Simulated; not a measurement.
Values are calculated unless marked as measured or tabulated.
Task: Coulomb parameter of the 6d shell of the seaborgium ion Sg3+ in the model configuration [Rn] 5f14 6d2 7s1, as a second difference U = [E(n + 0.5) + E(n - 0.5) - 2 E(n)] / (0.5)^2 with all orbitals relaxed. "Bare": the charge of the atom changes with n. "Screened": the 7s shell takes up the change at fixed total charge, which measures U(6d,6d) + U(7s,7s) - 2 U(6d,7s). Level of theory: scalar-relativistic Kohn-Sham, r2SCAN, spin-unpolarised, spherical densities, finite nucleus; meta-GGA in the generalised Kohn-Sham scheme; Fermi nuclear charge, rms radius 5.97 fm (estimated from 0.836 A^(1/3) + 0.57 fm) (a radial shooting solver on a logarithmic mesh with Libxc functionals). Estimate both.

Result: U(bare) = 10.755 eV, U(screened by 7s) = 0.111 eV, against the Slater integral F0(6d,6d) = 12.660 eV with frozen orbitals.

Run times: 5 timed runs behind this took 0.18 to 0.2 s of wall time each (median 0.2 s), on one thread (processor not recorded).
